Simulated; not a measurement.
Reactions of ClH₃InN (`[NH2][InH][Cl]`).

Isolated molecules relaxed with PBE0-D4/def2-TZVP; ΔE leaves out vibrations. CBS: MP2 limit from def2 TZ/QZ plus the TZ coupled-cluster correction, frozen cores. This one scheme is used for every species, atoms too. Functionals use def2-TZVPP. No spin–orbit coupling; open shells (•) take unrestricted orbitals. Spin–orbit coupling would lower the free atoms: a little for Cl. def2 core potentials past Kr. Bonds to In are less sure, by a few kJ/mol each and by 10 to 20 or more in all where they break to atoms, as the def2 sets lack core-valence functions. One conformer a species, not always the lowest.

```json
{"reaction": "`[NH2][InH][Cl]` + H₂ → `[Cl][InH2]` + NH₃", "ωB97M-V (eV)": "-0.10", "B2PLYP (eV)": "-0.07"}
{"reaction": "`[NH2][InH][Cl]` + `C=C` → `C=[CH][InH][Cl]` + NH₃", "ωB97M-V (eV)": "0.23", "B2PLYP (eV)": "0.26"}
{"reaction": "`[NH2][InH][Cl]` + Cl• → `[NH2][In][Cl]`• + HCl", "ωB97M-V (eV)": "-1.43", "B2PLYP (eV)": "-1.48"}
{"reaction": "`[NH2][InH][Cl]` + `CCO` → `CC[O][InH][Cl]` + NH₃", "ωB97M-V (eV)": "-0.18", "B2PLYP (eV)": "-0.19"}
{"reaction": "`[NH2][InH][Cl]` + `CC` → `C[CH2][InH][NH2]` + HCl", "ωB97M-V (eV)": "1.64", "B2PLYP (eV)": "1.68"}
{"reaction": "`[NH2][InH][Cl]` + H• → `[NH2][In][Cl]`• + H₂", "ωB97M-V (eV)": "-1.49", "B2PLYP (eV)": "-1.64"}
```

Q: Give the CCSD(T)/CBS values in the same order. (Estimate.)

A: The calculation gave: 0.00, 0.24, -1.42, -0.22, 1.59, -1.53 eV.

Largest T1 diagnostic: 0.019, for `[NH2][In][Cl]`•.

Wall-clock times of runs on species here (2 to 12 atoms): PBE0-D4/def2-TZVPP single point (12 runs), 0.05 to 5 s each; wB97M-V/def2-TZVPP single point (12 runs), 0.15 to 21 s each; PBE0-D4/def2-TZVP relaxation (12 runs), 0.15 to 79 s each; PBE0-D4/def2-TZVP vibrational analysis (11 runs), 0.15 s to 2.2 min each. They ran on 2 to 4 threads of various AMD EPYC, Arm Neoverse and Intel Xeon processors (where recorded). Some hosts were shared with other jobs. The program was a development build.
